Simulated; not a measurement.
Trial structure: Br3Ge (intended: SMILES [Br][Ge]([Br])[Br]), all coordinates scaled by 0.88.

```xyz
4

Br     1.8505    -0.6422    -0.1817
Ge    -0.0099    -0.0015     0.6291
Br    -1.4765    -1.2779    -0.2365
Br    -0.3640     1.9216    -0.2108
```
Charge 0, spin multiplicity 2.

Calculation: PBE0/def2-TZVP, unrestricted as run.

After 5 energy evaluations the energy has fallen by 23.3 kcal/mol and the intended bonds are there. The end point (C3v): minimum.

Final geometry:
Bond lengths (Å): Br1–Ge2 2.313, Ge2–Br3 2.313, Ge2–Br4 2.313; angles (°): Br1–Ge2–Br3 109.4, Br1–Ge2–Br4 109.4, Br3–Ge2–Br4 109.4.

At the end point <S²> = 0.75. Bonds are judged by distance (1.2 times the sum of covalent radii, 1.32 for bridging hydrogen, 1.5 where pieces are held stiffly; atoms across a flat four-ring of two O, N, S or halogen bridges, and doubly bridged s-block atoms, are not joined).
